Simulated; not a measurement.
Al(NMe3)H3 (C₃H₁₂AlN). The state is a singlet with charge 0. Geometry PBE-D4/def2-SVP, basis def2-TZVP.

```
run  HOMO (eV)  LUMO (eV)
  A      -7.35       0.33
  B      -6.10      -0.47
  C      -7.55       0.63
  D      -9.61       1.84
  E      -6.41       0.00
  F      -6.16      -0.76
```

Another isomer (singlet) lies 1.78 eV lower at PBE0-D4/def2-TZVP; other spin states weren't run for this one.

**Question.** The runs used LDA (SPW92), PBE, PBE0, r2SCAN, r2SCAN0, ωB97M-V. Estimate which is which.

**Answer.** A PBE0 (25 % exact exchange); B PBE (0 % exact exchange); C r2SCAN0 (25 % exact exchange); D ωB97M-V (range-separated); E r2SCAN (0 % exact exchange); F LDA (SPW92) (0 % exact exchange). Exact exchange lowers occupied and raises empty levels; among semilocal functionals meta-GGAs tend to open the gap a little, and such runs are hard to tell apart. The gap grows from 5.40 eV (LDA (SPW92)) to 11.45 eV (ωB97M-V).

Time and hardware: 6 timed runs behind this (inputs of 17 atoms) needed 2.6 to 18 s of wall time each (median 7.5 s), on 4 threads of Arm Neoverse N1. The hosts were shared with other jobs. The program was a development build.
